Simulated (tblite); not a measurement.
Start geometry of `CC[SiH](CC)CF` from a force field or distance geometry (Å):
```
atom  x, y, z in Å
C1     2.4796   -0.6966    0.4605
C2     1.7007    0.1849   -0.5065
Si3   -0.0166    0.3357    0.2090
C4    -1.1817   -0.6396   -0.8626
C5    -2.3459   -1.2097   -0.0444
C6    -0.4892    2.1385    0.3206
F7    -1.4087    2.2683    1.3339
H8     1.7881   -1.5196    0.7538
H9     2.6068   -0.0943    1.3971
H10    3.4337   -1.0481    0.0793
H11    1.6407   -0.2571   -1.5236
H12    2.1143    1.1941   -0.5969
H13   -0.0268   -0.2081    1.5917
H14   -1.5248   -0.1061   -1.7613
H15   -0.6160   -1.5289   -1.2219
H16   -3.2365   -0.6053   -0.3038
H17   -2.4605   -2.2717   -0.3597
H18   -2.1013   -1.1859    1.0285
H19   -0.8165    2.5812   -0.6234
H20    0.4556    2.6790    0.6268
```

Question: What comes out of this run: GFN2-xTB geometry optimisation, gas phase in tblite 0.8.0?

Answer: 
```
atom  x, y, z in Å
C1     2.5670   -0.8985    0.0773
C2     1.8363    0.4189   -0.1566
Si3    0.0302    0.3812    0.4532
C4    -0.9756   -0.9486   -0.4743
C5    -2.4310   -1.0359   -0.0202
C6    -0.7155    2.1191    0.0882
F7    -1.9876    2.2243    0.6185
H8     2.0844   -1.7052   -0.4680
H9     2.5647   -1.1550    1.1336
H10    3.6016   -0.8344   -0.2550
H11    1.8698    0.6549   -1.2221
H12    2.3808    1.2167    0.3504
H13   -0.0307    0.1697    1.9085
H14   -0.9527   -0.7485   -1.5488
H15   -0.5071   -1.9249   -0.3354
H16   -2.9338   -0.0816   -0.1488
H17   -2.9703   -1.7878   -0.5941
H18   -2.4865   -1.3054    1.0315
H19   -0.8166    2.3260   -0.9806
H20   -0.1326    2.9256    0.5396
```

The energy falls by 16.8 kcal/mol over 172 L-BFGS steps, the largest force on an atom goes from 1.56 to 0.010 eV/Å, and the atoms move by 0.719 Å rms after alignment. The bond that changes most is Si3–C6 (SiH silicon to sp3 C–F carbon), which lengthens by 0.059 Å. Bonds longer at the end by more than 0.005 Å: 4 of 19; shorter: 11. Among the angles that change most is F7–C6–H19, from 113.5° to 106.0°. Among the dihedrals that turn most is H11–C2–Si3–H13, from 132° to -176°. Rotational constants go from 2101, 1518, 1013 to 2551, 1326, 938.4 MHz. The orientation of the end geometry is arbitrary; only internal coordinates are fixed.

On an Arm Neoverse N1 with one thread (shared host), this took 2.1 s.

Its GFN2-xTB frequencies are all real (lowest 41 cm⁻¹). One conformer, not necessarily the lowest. 3 starts were optimised and ended at 0.00, 0.20 and 0.32 kcal/mol (GFN2-xTB); the lowest of these is shown.

All values are computed, not measured.
